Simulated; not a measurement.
Input (CCSD(T,core; 1s of Na to Cl frozen)/cc-pwCVTZ):
A basis named .json is the Basis Set Exchange file of that set.

Input:
```yaml
crystal:
  periodic: [false, false, false]
  atoms:
    - {symbol: Si, position_ang: [-0.26309224, -0.33452647, 0.36030131]}
    - {symbol: H, position_ang: [-1.07592726, -1.32984891, -0.45101478]}
    - {symbol: F, position_ang: [0.52880206, 0.66813551, -0.51035595]}
basis:
  gaussian:
    orbitals: cc-pwCVTZ.json
total_charge: 1
magnetization: {spin_polarized: true, initial_magnetization: 1}
correlation: {method: ccsd_t, frozen_orbitals: {F: 0, H: 0, Si: 1}}
```

Output:

```
Functional definition: HF
integrals: 0.27 GiB planned
681 factors; integrals over basis functions are off by at most 1.3e-3 eV
mean field: 0.25 GiB planned
mean field evaluation 1: about -10569.7767 eV, gradient 4.9e1 eV
mean field evaluation 2: about -10569.7812 eV, gradient 4.9e1 eV
mean field evaluation 4: about -10577.0243 eV, gradient 2.8e0 eV
mean field evaluation 8: about -10577.1317 eV, gradient 1.7e-1 eV
mean field evaluation 16: about -10577.1106 eV, gradient 9.2e-1 eV
mean field evaluation 32: about -10570.3829 eV, gradient 2.4e-1 eV
mean field evaluation 64: about -10569.1008 eV, gradient 4.8e0 eV
mean field evaluation 96: about -10569.2897 eV, gradient 1.2e-2 eV
mean field evaluation 128: about -10573.4777 eV, gradient 3.1e0 eV
mean field evaluation 160: about -10570.4569 eV, gradient 4.5e-3 eV
mean field -10577.13255048 eV, -388.7024517921 hartree, gradient 3.0e-6 eV, S^2 0.766122; 3 other end points of the search recorded, 0 dependent functions left out
determinant -10577.13255048 eV, -388.7024517921 hartree, with singles and doubles -10594.84343214 eV, -389.3533146883 hartree
determinant -10573.81649343 eV, -388.5805889433 hartree, with singles and doubles -10591.54942484 eV, -389.2322621528 hartree
1 core orbitals not correlated
reference -10577.13255048 eV, -388.7024517921 hartree; 11, 10 occupied and 104, 105 virtual orbitals, 681 factors
second order -17.38323177 eV of doubles, -0.00000000 eV of singles
coupled cluster: 0.84 GiB planned
cycle   1  -17.69244928 eV  change    -3.3e0 eV  update   2.4e-2
cycle   2  -17.74213371 eV  change   -5.0e-2 eV  update   6.1e-3
cycle   3  -17.74347287 eV  change   -1.3e-3 eV  update   3.3e-3
cycle   4  -17.74473696 eV  change   -1.3e-3 eV  update   1.5e-3
cycle   5  -17.74535856 eV  change   -6.2e-4 eV  update   7.5e-4
cycle   6  -17.74597355 eV  change   -6.1e-4 eV  update   3.1e-4
cycle   7  -17.74596565 eV  change    7.9e-6 eV  update   1.1e-4
cycle   8  -17.74598276 eV  change   -1.7e-5 eV  update   4.5e-5
cycle   9  -17.74596367 eV  change    1.9e-5 eV  update   1.7e-5
perturbative correction -0.37632233 eV, -0.0138295905 hartree
Total energy: -10595.25483648 eV, -389.3684335188 hartree
```
